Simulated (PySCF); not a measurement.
CH₃Cl₂Sb, SMILES [Cl][Sb]([CH3])[Cl]. Heavy atoms are numbered as in [Sb:1]([Cl:2])([Cl:3])[CH3:4]. Hydrogens are named by the atom that carries them.

The structure is a stationary point at B3LYP-D3(BJ)/def2-SVP. The geometry has at least one imaginary mode, so it is a saddle point at that level. The structure was generated by enumeration; whether it is a known compound was not checked. The def2 effective core potentials stand for the cores of Sb; spin–orbit coupling is left out.

These are r2SCAN/def2-TZVP (PySCF) values and carry that method's errors.

ESP charges are fitted to the potential on shells at 1.4 to 2.0 van der Waals radii. Atomic charges (e), one atom of each kind:

```
atom      Löwdin  Mulliken  ESP fit
--------  ------  --------  -------
Sb1         0.31      0.80     0.34
Cl2        -0.06     -0.35    -0.20
C4 (CH3)   -0.54     -0.53    -0.15
H on C4     0.12      0.15     0.06
```
